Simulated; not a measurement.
Reactions of H₅InN₂, SMILES `[NH2][InH][NH2]`.

Gas-phase electronic energies from the program, PBE0-D4/def2-TZVP geometries. CCSD(T)/CBS adds triple-zeta CCSD(T) − MP2 to the extrapolated MP2 energy (def2 sets, frozen cores). This one scheme is used for every species. Functionals use def2-TZVPP. B3LYP here is the variant with VWN-RPA as its local correlation; programs differ in this. def2 core potentials past Kr. For Ge, In outer-core shells are correlated without core-valence functions, which leaves a few kJ/mol of doubt a bond. Scalar relativity is left out up to krypton. One conformer a species, not always the lowest.

```
                                                                                 reaction  CCSD(T)/CBS(def2) (kJ/mol)
        `[NH2][InH][NH2]` + `CC(C)[O][GeH2][F]` → `CC(C)[O][InH][NH2]` + `[NH2][GeH2][F]`                           ?
                  `[NH2][InH][NH2]` + `CCCCNC(C)C` → `C[CH](C)[In]([NH2])[NH2]` + `CCCCN`                         -27
`[NH2][InH][NH2]` + `C[N](C)[In]([Cl])[Cl]` → `C[N](C)[In]([NH2])[NH2]` + `[Cl][InH][Cl]`                           ?
                                    `[NH2][InH][NH2]` + CH₃NH₂ → `N[CH2][InH][NH2]` + NH₃                          46
                 `[NH2][InH][NH2]` + `Cc1cccnc1C` → `[CH3][In]([NH2])[NH2]` + `Cc1ccccn1`                         -17
       `[NH2][InH][NH2]` + `O[SiH](Cl)[GeH3]` → `[NH2][In]([NH2])[OH]` + `Cl[SiH2][GeH3]`                          71
```

**Question.** Fill in the missing values. (Estimate.)

**Answer.** The calculation gave: `[NH2][InH][NH2]` + `CC(C)[O][GeH2][F]` → `CC(C)[O][InH][NH2]` + `[NH2][GeH2][F]`: -0.1 kJ/mol; `[NH2][InH][NH2]` + `C[N](C)[In]([Cl])[Cl]` → `C[N](C)[In]([NH2])[NH2]` + `[Cl][InH][Cl]`: +10.9 kJ/mol.

Largest T1 diagnostic: 0.015, for `[NH2][In]([NH2])[OH]`.

Wall-clock times of runs on species here (4 to 25 atoms): PBE0-D4/def2-TZVPP single point (19 runs), 0.46 to 16 s each on 2 to 4 threads, plus one NVIDIA H100 GPU for 7 of the runs; PBE0-D4/def2-TZVP vibrational analysis (13 runs), 7.5 s to 7.2 min each on 2 to 4 threads, plus one NVIDIA H100 GPU for 5 of the runs. They ran on various AMD EPYC, Arm Neoverse and Intel Xeon processors (where recorded). Some hosts and some GPUs were shared with other jobs. The program was a development build.
